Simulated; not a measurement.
The numbers below are computed, except where a source is named.
Initial-state core-level shifts of neutral curium when its valence configuration changes from [Rn] 5f7 6d1 7s2. Code: a radial shooting solver on a logarithmic mesh with Libxc functionals. Model: Dirac Kohn-Sham, PBEsol, spin-unpolarised, spherical densities, finite nucleus; open shells fill j = l - 1/2 first; Fermi nuclear charge, rms radius 5.8153 fm. Shifts are changes of the shell-averaged eigenvalues in eV (positive: less bound); the change of the density at the nucleus, which sets a Mossbauer isomer shift, is in e/bohr^3, on a base of 8.659e+06.

[
 {"valence": "5f7.5 6d1 7s1.5", "1s": "+2.520", "2s": "+2.664", "4d": "+2.801", "5p": "+2.742", "density at nucleus": "-191.7"},
 {"valence": "5f6 6d2 7s2", "1s": "-4.512", "2s": "-4.789", "4d": "-5.114", "5p": "-4.908", "density at nucleus": "+181.4"},
 {"valence": "5f6.5 6d1.5 7s2", "1s": "-2.218", "2s": "-2.352", "4d": "-2.509", "5p": "-2.418", "density at nucleus": "+88.9"},
 {"valence": "5f7 6d0.5 7s2 7p0.5", "1s": "-1.105", "2s": "-1.128", "4d": "-1.116", "5p": "-1.124", "density at nucleus": "+36.4"},
 {"valence": "5f5.5 6d1.5 7s2 7p1", "1s": "-9.510", "2s": "-10.015", "4d": "-10.470", "5p": "-10.102", "density at nucleus": "+374.8"},
 {"valence": "5f6.5 6d1 7s2 7p0.5", "1s": "-3.370", "2s": "-3.530", "4d": "-3.675", "5p": "-3.590", "density at nucleus": "+128.1"},
 {"valence": "5f8 7s2", "1s": "+4.191", "2s": "+4.420", "4d": "+4.696", "5p": "+4.583", "density at nucleus": "-163.5"},
 {"valence": "5f5 6d3 7s2", "1s": "-9.567", "2s": "-10.178", "4d": "-10.823", "5p": "-10.265", "density at nucleus": "+386.0"},
 {"valence": "5f8 6d1 7s1", "1s": "+4.678", "2s": "+4.946", "4d": "+5.208", "5p": "+5.114", "density at nucleus": "-353.8"}
]

Run times: 10 timed runs behind this took 0.16 to 0.18 s of wall time each (median 0.16 s), on one thread (processor not recorded).
